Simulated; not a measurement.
B₈C, 9 atoms. Hardware: 2 threads of AMD EPYC 7R13 on a shared host and a share (18 GiB) of an NVIDIA H100 80GB HBM3.

Correlated methods freeze 9 core orbitals.

Question: How many basis functions does each of these runs have, and roughly what does it cost? PBE-D4/def2-TZVP, charge 1 doublet at the geometry of the charge 0 singlet, energy, from earlier orbitals; B3LYP-D4/def2-TZVP, charge 1 doublet at the geometry of the charge 0 singlet, energy, from earlier orbitals; PBE-D4/def2-TZVP, charge 0 triplet at the geometry of the charge 0 singlet, energy, from earlier orbitals; CCSD(T)/def2-TZVPP, charge 0 singlet, energy, from earlier orbitals; ωB97M-V/def2-TZVP, charge 0 singlet, energy, from earlier orbitals; PBE-D4/def2-TZVPD, charge -1 doublet, energy, from earlier orbitals; r2SCAN-D4/def2-TZVP, charge 0 triplet at the geometry of the charge 0 singlet, energy, from earlier orbitals; B3LYP-D4/def2-TZVPD, charge 0 singlet, energy, from earlier orbitals; RPA@PBE/def2-TZVP, charge 0 singlet, energy, from earlier orbitals; PBE0-D4/def2-TZVP, charge 1 doublet at the geometry of the charge 0 singlet, energy; PBE0-D4/def2-TZVPD, charge -1 doublet, energy, from earlier orbitals; PBE0-D4/def2-TZVPD, charge 0 singlet, energy, from earlier orbitals.

Answer: Other jobs shared the machine, so times can vary by a factor of up to 3.

```csv
run,functions,fitting or Cholesky vectors,wall time,peak host memory (GiB)
"PBE0-D4/def2-TZVPD, charge 0 singlet, energy, from earlier orbitals",333,1494,4.6 s,0.84
"B3LYP-D4/def2-TZVP, charge 1 doublet at the geometry of the charge 0 singlet, energy, from earlier orbitals",279,1532,6.5 s,0.87
"PBE0-D4/def2-TZVPD, charge -1 doublet, energy, from earlier orbitals",333,1494,7 s,0.88
"RPA@PBE/def2-TZVP, charge 0 singlet, energy, from earlier orbitals",279,1754,8 s,1.4
"PBE-D4/def2-TZVPD, charge -1 doublet, energy, from earlier orbitals",333,1494,8 s,0.89
"ωB97M-V/def2-TZVP, charge 0 singlet, energy, from earlier orbitals",279,1532,9.5 s,0.9
"B3LYP-D4/def2-TZVPD, charge 0 singlet, energy, from earlier orbitals",333,1494,10 s,0.84
"PBE-D4/def2-TZVP, charge 1 doublet at the geometry of the charge 0 singlet, energy, from earlier orbitals",279,1532,11 s,0.84
"PBE-D4/def2-TZVP, charge 0 triplet at the geometry of the charge 0 singlet, energy, from earlier orbitals",279,1532,11 s,0.87
"r2SCAN-D4/def2-TZVP, charge 0 triplet at the geometry of the charge 0 singlet, energy, from earlier orbitals",279,1532,14 s,0.94
"CCSD(T)/def2-TZVPP, charge 0 singlet, energy, from earlier orbitals",279,1754,15 s,0.94
"PBE0-D4/def2-TZVP, charge 1 doublet at the geometry of the charge 0 singlet, energy",279,1532,15 s,0.89
```
